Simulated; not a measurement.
Consider the cleavage of the P–Si bond: `NC[SiH2]P` + `[NH2][ZnH]` → `P[NH][ZnH]` + `NC[SiH3]`.

Isolated molecules relaxed with PBE0-D4/def2-TZVP; ΔE leaves out vibrations. CCSD(T)/CBS adds triple-zeta CCSD(T) − MP2 to the extrapolated MP2 energy (def2 sets, frozen cores). Functionals use def2-TZVPP. B3LYP here is the variant with VWN-RPA as its local correlation; programs differ in this. Scalar relativity is left out up to krypton. One conformer a species, not always the lowest.

| level | ΔE (kJ/mol) | difference from CCSD(T)/CBS |
| --- | --- | --- |
| PBE-D4 | 47.1 | 9.4 |
| r2SCAN-D4 | 42.1 | 4.4 |
| PBE0-D4 | 43.4 | 5.7 |
| B3LYP-D4 | 33.5 | -4.2 |
| ωB97X-V | 33.7 | -4.0 |
| ωB97M-V | 33.7 | -4.0 |
| B2PLYP | 31.5 | -6.2 |
| PBE | 45.0 | 7.3 |
| r2SCAN | 41.4 | 3.7 |
| PBE0 | 41.4 | 3.7 |
| B3LYP | 30.4 | -7.3 |
| HF/def2-TZVPP | 12.4 | -25.3 |
| MP2/def2-TZVPP | 36.1 | -1.6 |
| SCS-MP2/def2-TZVPP | 28.4 | -9.3 |
| CCSD/def2-TZVPP | 32.0 | -5.7 |
| CCSD(T)/def2-TZVPP | 35.0 | -2.7 |
| HF/def2-QZVPP | 11.1 | -26.6 |
| MP2/def2-QZVPP | 37.2 | -0.5 |
| SCS-MP2/def2-QZVPP | 29.8 | -7.9 |
| HF/CBS(def2) | 11.0 | -26.7 |
| MP2/CBS(def2) | 38.7 | 1.0 |
| CCSD/CBS(def2) | 34.6 | -3.1 |
| CCSD(T)/CBS | 37.7 | 0 |

Largest T1 diagnostic among the species: 0.016.

The D4 term adds +3.1 kJ/mol with B3LYP and +2.0 kJ/mol with PBE0; it sums over pairs of atoms, weighted by their polarisabilities, and B3LYP, whose exchange is more repulsive, gets the larger term. In def2-TZVPP, CCSD(T) changes the Hartree–Fock value by +22.6 kJ/mol (the triples alone add +3.0 kJ/mol) and MP2 changes it by +23.7 kJ/mol.

CCSD(T)/CBS has its own doubt, a few kJ/mol, so smaller differences from it don't rank the levels.

Wall-clock times of runs on species here (5 to 12 atoms): PBE-D4/def2-TZVPP single point (4 runs), 1.3 to 3 s each on 2 to 4 threads; r2SCAN-D4/def2-TZVPP single point (4 runs), 2.3 to 6 s each on 2 to 4 threads; MP2/def2-QZVPP single point (2 runs), 14 to 17 s each on 2 to 4 threads; PBE0-D4/def2-TZVP vibrational analysis (3 runs), 24 to 95 s each on 2 threads. They ran on Arm Neoverse V1 or Arm Neoverse V2 (where recorded). Some hosts were shared, and the program was a development build.
